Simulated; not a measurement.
Trial structure: Ru(O)4 (intended: SMILES [O]=[Ru](=[O])(=[O])=[O]), positions of Ru1 and O5 exchanged.

```xyz
5

Ru    -0.9146     1.1635     0.6179
O      1.1278     0.6463    -0.9400
O      0.6994    -0.8173     1.1897
O     -0.9130    -0.9925    -0.8675
O      0.0004     0.0000    -0.0001
```
Charge 0, spin multiplicity 1.

### Question
What does the optimisation end at, by PBE0/def2-TZVP with def2 ECPs, restricted?

### Answer
After 28 energy evaluations the energy has fallen by 297.0 kcal/mol and it rearranges. Against the start: Newly counted as bonds: Ru1–O3 (2.62 → 1.65 Å), Ru1–O4 (2.62 → 1.65 Å), O2–O5 (1.60 → 1.24 Å). The end point (Cs): minimum.

Final geometry:
```xyz
5

Ru    -0.5279    -0.1380     0.3538
O      1.8988     0.4890    -1.0941
O     -0.0469    -0.0914     1.9345
O     -2.0259    -0.4628    -0.2487
O      0.7019     0.2032    -0.9455
```

Another start of this set ends 59.7 kcal/mol lower at this level (the intended structure, SMILES [O]=[Ru](=[O])(=[O])=[O]; Td). The multiplicity was held at 1; other spin states were not compared, and one may lie lower. Bonds are judged by distance (1.2 times the sum of covalent radii, 1.32 for bridging hydrogen, 1.5 where pieces are held stiffly; atoms across a flat four-ring of two O, N, S or halogen bridges, and doubly bridged s-block atoms, are not joined).
